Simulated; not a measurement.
GeCl(vinyl)3 (C6H9ClGe): single points at one geometry.

```yaml
crystal:
  periodic: [false, false, false]
  atoms:
    - {symbol: Ge, position_ang: [-0.000188, -0.003046, -0.006313]}
    - {symbol: Cl, position_ang: [0.021097, 0.009331, 2.191550]}
    - {symbol: C, position_ang: [1.834134, -0.290147, -0.593933]}
    - {symbol: C, position_ang: [2.870947, -0.436640, 0.236738]}
    - {symbol: H, position_ang: [2.002508, -0.330825, -1.678649]}
    - {symbol: H, position_ang: [2.743582, -0.401400, 1.323909]}
    - {symbol: H, position_ang: [3.889757, -0.597227, -0.134273]}
    - {symbol: C, position_ang: [-0.679672, 1.729483, -0.580206]}
    - {symbol: C, position_ang: [-1.040649, 2.705918, 0.258064]}
    - {symbol: H, position_ang: [-0.762058, 1.891049, -1.663574]}
    - {symbol: H, position_ang: [-0.973412, 2.582702, 1.344198]}
    - {symbol: H, position_ang: [-1.418527, 3.668471, -0.105375]}
    - {symbol: C, position_ang: [-1.171642, -1.457258, -0.558866]}
    - {symbol: C, position_ang: [-1.824260, -2.255832, 0.291315]}
    - {symbol: H, position_ang: [-1.287367, -1.611789, -1.640243]}
    - {symbol: H, position_ang: [-1.731945, -2.135801, 1.375999]}
    - {symbol: H, position_ang: [-2.472295, -3.066990, -0.060350]}
basis:
  gaussian: {orbitals: def2-TZVP, initial_orbitals: start.molden}
hamiltonian: {xc: {name: PBE-QIDH}}
scf: {omitted_lower_state_checks: [starts]}
```

The file start.molden holds the orbitals of an earlier run on this structure, at another level or in another basis.

```sh
$ dft run in.yaml --threads 4 --pin off --events-out ev --progress --plain --max-ram 4787MiB
```

Output, abridged:

```
Functional definition: PBE-QIDH
2168 factors; integrals over basis functions are off by at most 1.4e-3 eV
mean field evaluation 1: about -75365.2599 eV, gradient 2.5e1 eV
mean field evaluation 2: about -75365.7584 eV, gradient 5.7e-1 eV
mean field evaluation 4: about -75366.0183 eV, gradient 4.0e-3 eV
mean field evaluation 8: about -75366.0183 eV, gradient 8.2e-7 eV
mean field -75366.01828880 eV, -2769.6500871913 hartree, gradient 1.4e-6 eV, S^2 0.000000; 0 other end points of the search recorded, 0 dependent functions left out
20 core orbitals not correlated: weight in the atoms' cores, before any rotation towards them, 1.000 or more for the frozen orbitals, at most 0.000 for the correlated occupied ones
reference -75366.01830483 eV, -2769.6500877807 hartree; 27, 27 occupied and 278, 278 virtual orbitals, 2168 factors
second order -42.59816495 eV of doubles, -0.00000000 eV of singles
Total energy: -75380.21769315 eV, -2770.1719056766 hartree
Checks for a lower state left out: starts
```

Hardware: 4 threads of Intel Xeon on a shared host. Wall time 32 s, peak host memory 1.3 GiB.

First input, but with `hamiltonian: {xc: pbe0, dispersion: d4}`, `output: {orbitals: {seedname: orbitals}}` (abridged; 26 s):

```
Functional definition: PBE0
mean field -75392.58788387 eV, -2770.6265018007 hartree, gradient 1.1e-5 eV, S^2 0.000000
Total energy: -75393.01585668 eV, -2770.6422295114 hartree
Checks for a lower state left out: starts
```

As the first input, with `hamiltonian: {xc: pbe}`, `correlation: {method: rpa}` (abridged; 28 s):

```
Functional definition: PBE
mean field -75389.32687044 eV, -2770.5066617676 hartree, gradient 1.8e-6 eV, S^2 0.000000
20 core orbitals not correlated: weight in the atoms' cores, before any rotation towards them, 1.000 or more for the frozen orbitals, at most 0.000 for the correlated occupied ones
Total energy: -75363.03258862 eV, -2769.5403647336 hartree
Checks for a lower state left out: starts
```

The first input with `gaussian: {orbitals: def2-TZVPD, initial_orbitals: start.molden}`, `hamiltonian: {xc: pbe, dispersion: d4}`, `output: {orbitals: {seedname: orbitals}}` (abridged; 14 s):

```
Functional definition: PBE
mean field -75389.38535307 eV, -2770.5088109647 hartree, gradient 1.9e-5 eV, S^2 0.000000
Total energy: -75389.87970150 eV, -2770.5269779342 hartree
Checks for a lower state left out: starts
```

The first input with `gaussian: {orbitals: def2-SVP, initial_orbitals: start.molden}`, `hamiltonian: {xc: pbe, dispersion: d4}`, `output: {orbitals: {seedname: orbitals}}` (abridged; 4.7 s):

```
Functional definition: PBE
mean field -75370.87638551 eV, -2769.8286189527 hartree, gradient 1.2e-5 eV, S^2 0.000000
Total energy: -75371.37070207 eV, -2769.8467847512 hartree
Checks for a lower state left out: starts
```

First input, but with `gaussian: {orbitals: def2-TZVPD, initial_orbitals: start.molden}`, `hamiltonian: {xc: {name: r2SCAN0}, dispersion: d4}`, `output: {orbitals: {seedname: orbitals}}` (abridged; 35 s):

```
Functional definition: r2SCAN0
mean field -75405.52425136 eV, -2771.1019045375 hartree, gradient 2.0e-5 eV, S^2 0.000000
Total energy: -75405.68150043 eV, -2771.1076833341 hartree
Checks for a lower state left out: starts
```

First input, but with `hamiltonian: {xc: pbe, dispersion: d4}`, `output: {orbitals: {seedname: orbitals}}` (abridged; 16 s):

```
Functional definition: PBE
mean field -75389.32699435 eV, -2770.5066663211 hartree, gradient 1.7e-5 eV, S^2 0.000000
Total energy: -75389.82132316 eV, -2770.5248325697 hartree
Checks for a lower state left out: starts
```

Geometry: B3LYP-D4/def2-SVP.

Correlated methods freeze 20 core orbitals; core or outer-core shells of Ge are correlated, in sets that lack core-valence functions.
